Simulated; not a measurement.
Consider the ligand exchange at a Zn–C bond: `B[CH]([SiH3])[ZnH]` + `OC(F)F` → `FC(F)[O][ZnH]` + `BC[SiH3]`.

Isolated molecules relaxed with PBE0-D4/def2-TZVP; ΔE leaves out vibrations. CCSD(T)/CBS adds triple-zeta CCSD(T) − MP2 to the extrapolated MP2 energy (def2 sets, frozen cores). Functionals use def2-TZVPP. Scalar relativity is left out up to krypton. Each species was taken in one conformer, which may not be the lowest.

| level | ΔE (kcal/mol) |
| --- | --- |
| r2SCAN-D4 | -11.0 |
| SCS-MP2/def2-TZVPP | -10.8 |

Task: What does CCSD(T)/CBS give? (Estimate.)

Result: The calculation gave: -10.4 kcal/mol. The listed levels differ from it by -0.6, -0.4 kcal/mol.

Largest T1 diagnostic among the species: 0.015.

The D4 term adds +1.1 kcal/mol with B3LYP and +0.6 kcal/mol with PBE0; it sums over pairs of atoms, weighted by their polarisabilities, and B3LYP, whose exchange is more repulsive, gets the larger term. In def2-TZVPP, CCSD(T) changes the Hartree–Fock value by +5.8 kcal/mol (the triples alone add +1.0 kcal/mol) and MP2 changes it by +6.7 kcal/mol.

B3LYP here is the variant with VWN-RPA as its local correlation; programs differ in this.

CCSD(T)/CBS has its own doubt, a few kJ/mol, so smaller differences from it don't rank the levels.

Wall times of runs on species here (6 to 11 atoms): PBE0-D4/def2-TZVPP single point (4 runs), 1.4 to 4.7 s each; PBE0-D4/def2-TZVP vibrational analysis (3 runs), 39 s to 2.5 min each. They ran on 2 to 4 threads of various Arm Neoverse processors (where recorded). Some hosts were shared, so the times are rough. The program was a development build.
